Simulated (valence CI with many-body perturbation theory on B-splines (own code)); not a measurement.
## Forbidden lines of Md⁵²⁺

Method: configuration interaction combined with many-body perturbation theory (CI+MBPT): three valence electrons over a frozen Dirac-Fock core [Kr] 4d10, a basis of 7 s, 7 p, 7 d, 7 f, 4 g, 2 h functions for each j, with the one-electron correlation potential Σ1 (screened to all orders), the two-electron term Σ2, the three-electron term Σ3, Breit, model QED; selected single and double excitations, second order for the rest, scaled by the run's own slope (own B-spline code, finite nucleus).

The last digits are not significant, and no measured levels were compared; by estimate large intervals hold to a few tenths of a per cent, small ones and those within an open d or f shell to about a per cent. The list stops below the first excitations out of the core.

Lines 1 to 50 of 120 in falling wavelength, among levels below 2280300 cm⁻¹, chosen from the decays that carry over 1 % of a level's rate. Wavelengths and rates use the calculated energies. Electric multipoles are in the length gauge, E1 and E2 with the static RPA response of the core. Weak lines are less certain than strong ones. Lines between different terms over intervals too small for the method are left out, as are lines whose strength nearly cancels. The highest levels of a list are the least certain. Branching is blank where the lifetime is uncertain.

Levels are named by their leading jj configuration (3d3/2^4 stands for four electrons in 3d with j = 3/2), which in mixed levels can hold well under half, so a name can repeat and another be missing. Letters in brackets count levels of one name in rising energy.

| λ vac (nm) | Upper | Lower | Type | A (s⁻¹) | Branch % |
| --- | --- | --- | --- | --- | --- |
| 407.6 | (4f5/2^2 4f7/2) J=9/2 [b] | (4f5/2^2 4f7/2) J=11/2 [b] | M1 | 9.92e+01 | 1.7 |
| 337.5 | (4f5/2^2 4f7/2) J=7/2 [a] | (4f5/2^2 4f7/2) J=9/2 [a] | M1 | 3.61e+02 | 1.2 |
| 312.1 | (4f5/2^2 4f7/2) J=15/2 | (4f5/2^2 4f7/2) J=13/2 | M1 | 2.62e+02 | 100.0 |
| 225.7 | (4f5/2^3) J=5/2 | (4f5/2^3) J=3/2 | M1 | 4.82e+01 | 94.6 |
| 209.6 | (4f5/2^2 4f7/2) J=9/2 [b] | (4f5/2^2 4f7/2) J=7/2 [b] | M1 | 1.31e+03 | 22.8 |
| 191.0 | (4f5/2^2 4f7/2) J=1/2 | (4f5/2^2 4f7/2) J=3/2 [a] | M1 | 9.99e+02 | 1.1 |
| 187.2 | (4f5/2^2 4f7/2) J=3/2 [b] | (4f5/2^2 4f7/2) J=3/2 [a] | M1 | 1.22e+03 | 2.8 |
| 178.6 | (4f5/2^2 4f7/2) J=3/2 [b] | (4f5/2^2 4f7/2) J=5/2 [a] | M1 | 4.70e+02 | 1.1 |
| 167.5 | (4f5/2^2 4f7/2) J=11/2 [b] | (4f5/2^2 4f7/2) J=13/2 | M1 | 3.27e+02 | 4.4 |
| 167.0 | (4f5/2^2 4f7/2) J=13/2 | (4f5/2^2 4f7/2) J=11/2 [a] | M1 | 3.05e+03 | 99.7 |
| 155.3 | (4f5/2 4f7/2^2) J=7/2 [c] | (4f5/2 4f7/2^2) J=5/2 [b] | M1 | 1.88e+03 | 1.7 |
| 150.4 | (4f5/2 4f7/2^2) J=17/2 | (4f5/2 4f7/2^2) J=15/2 | M1 | 1.54e+03 | 2.0 |
| 119.0 | (4f5/2^2 4f7/2) J=11/2 [b] | (4f5/2^2 4f7/2) J=9/2 [a] | M1 | 9.23e+02 | 12.5 |
| 112.1 | (4f5/2 4f7/2^2) J=9/2 [c] | (4f5/2 4f7/2^2) J=9/2 [b] | M1 | 1.10e+03 |  |
| 100.4 | (4f5/2^2 4f7/2) J=7/2 [c] | (4f5/2^2 4f7/2) J=9/2 [b] | M1 | 1.23e+03 | 1.9 |
| 97.75 | (4f5/2 4f7/2^2) J=13/2 [b] | (4f5/2 4f7/2^2) J=13/2 [a] | M1 | 1.37e+03 | 1.6 |
| 92.10 | (4f5/2^2 4f7/2) J=9/2 [b] | (4f5/2^2 4f7/2) J=9/2 [a] | M1 | 1.70e+03 | 29.6 |
| 88.69 | (4f5/2^3) J=5/2 | (4f5/2^3) J=9/2 | E2 | 2.71e+00 | 5.3 |
| 83.62 | (4f5/2^2 4f7/2) J=11/2 [b] | (4f5/2^2 4f7/2) J=11/2 [a] | M1 | 8.71e+02 | 11.8 |
| 83.07 | (4f5/2 4f7/2^2) J=9/2 [c] | (4f5/2 4f7/2^2) J=7/2 [a] | M1 | 1.70e+03 |  |
| 82.69 | (4f5/2 4f7/2^2) J=7/2 [b] | (4f5/2^2 4f7/2) J=7/2 [c] | M1 | 1.95e+04 | 12.3 |
| 78.80 | (4f5/2^2 4f7/2) J=7/2 [c] | (4f5/2^2 4f7/2) J=5/2 [b] | M1 | 1.07e+04 | 16.6 |
| 74.37 | (4f5/2 4f7/2^2) J=9/2 [c] | (4f5/2 4f7/2^2) J=9/2 [a] | M1 | 1.98e+03 |  |
| 74.26 | (4f5/2^2 4f7/2) J=5/2 [a] | (4f5/2^3) J=5/2 | M1 | 8.26e+03 | 8.1 |
| 72.88 | (4f5/2^2 4f7/2) J=3/2 [a] | (4f5/2^3) J=5/2 | M1 | 5.09e+03 | 5.4 |
| 72.39 | (4f5/2^2 4f7/2) J=7/2 [a] | (4f5/2^3) J=5/2 | M1 | 2.04e+03 | 6.8 |
| 71.29 | (4f5/2 4f7/2^2) J=9/2 [c] | (4f5/2^2 4f7/2) J=7/2 [c] | M1 | 7.09e+03 |  |
| 71.05 | (4f5/2 4f7/2^2) J=11/2 [a] | (4f5/2^2 4f7/2) J=11/2 [b] | M1 | 6.40e+03 | 4.4 |
| 69.81 | (4f5/2 4f7/2^2) J=7/2 [c] | (4f5/2 4f7/2^2) J=7/2 [a] | M1 | 9.37e+03 | 8.3 |
| 69.38 | (4f5/2^2 4f7/2) J=9/2 [b] | (4f5/2^2 4f7/2) J=11/2 [a] | M1 | 2.93e+02 | 5.1 |
| 68.12 | (4f5/2 4f7/2^2) J=7/2 [a] | (4f5/2^2 4f7/2) J=5/2 [b] | M1 | 4.37e+03 | 2.2 |
| 66.39 | (4f5/2 4f7/2^2) J=9/2 [b] | (4f5/2^2 4f7/2) J=9/2 [b] | M1 | 3.51e+04 | 16.6 |
| 64.96 | (4f5/2 4f7/2^2) J=3/2 [a] | (4f5/2^2 4f7/2) J=3/2 [b] | M1 | 3.80e+03 |  |
| 64.81 | (4f5/2 4f7/2^2) J=13/2 [a] | (4f5/2^2 4f7/2) J=13/2 | M1 | 2.57e+04 | 8.6 |
| 64.57 | (4f5/2 4f7/2^2) J=3/2 [a] | (4f5/2^2 4f7/2) J=5/2 [b] | M1 | 1.28e+04 |  |
| 61.30 | (4f5/2 4f7/2^2) J=7/2 [c] | (4f5/2^2 4f7/2) J=7/2 [c] | M1 | 1.61e+04 | 14.3 |
| 60.18 | (4f5/2 4f7/2^2) J=15/2 | (4f5/2^2 4f7/2) J=15/2 | M1 | 6.07e+04 |  |
| 60.09 | (4f5/2 4f7/2^2) J=11/2 [b] | (4f5/2^2 4f7/2) J=9/2 [b] | M1 | 2.51e+04 | 20.5 |
| 59.82 | (4f5/2 4f7/2^2) J=7/2 [a] | (4f5/2^2 4f7/2) J=7/2 [b] | M1 | 1.79e+04 | 9.2 |
| 59.04 | (4f5/2^2 4f7/2) J=7/2 [b] | (4f5/2^3) J=5/2 | M1 | 1.20e+05 | 97.2 |
| 57.28 | (4f5/2 4f7/2^2) J=5/2 [a] | (4f5/2^2 4f7/2) J=3/2 [b] | M1 | 1.45e+04 | 9.8 |
| 56.02 | (4f5/2^2 4f7/2) J=7/2 [c] | (4f5/2^2 4f7/2) J=7/2 [a] | M1 | 6.89e+03 | 10.7 |
| 55.88 | (4f5/2^2 4f7/2) J=5/2 [a] | (4f5/2^3) J=3/2 | M1 | 9.33e+04 | 91.8 |
| 55.41 | (4f7/2^3) J=9/2 | (4f5/2 4f7/2^2) J=9/2 [b] | M1 | 1.86e+04 | 5.9 |
| 55.09 | (4f5/2^2 4f7/2) J=3/2 [a] | (4f5/2^3) J=3/2 | M1 | 8.97e+04 | 94.6 |
| 54.95 | (4f5/2^2 4f7/2) J=7/2 [c] | (4f5/2^2 4f7/2) J=5/2 [a] | M1 | 3.28e+04 | 51.0 |
| 54.26 | (4f5/2 4f7/2^2) J=9/2 [a] | (4f5/2^2 4f7/2) J=7/2 [a] | M1 | 5.56e+04 | 22.0 |
| 53.85 | (4f5/2^2 4f7/2) J=11/2 [a] | (4f5/2^3) J=9/2 | M1 | 1.87e+05 | 100.0 |
| 53.76 | (4f7/2^3) J=15/2 | (4f5/2 4f7/2^2) J=15/2 | M1 | 8.13e+04 | 26.6 |
| 52.71 | (4f5/2^2 4f7/2) J=5/2 [b] | (4f5/2^3) J=5/2 | M1 | 6.94e+04 | 57.9 |

The run behind this took 41 s on one thread of Intel Xeon at 2.3 GHz. The host was shared with other jobs, which can slow a run.
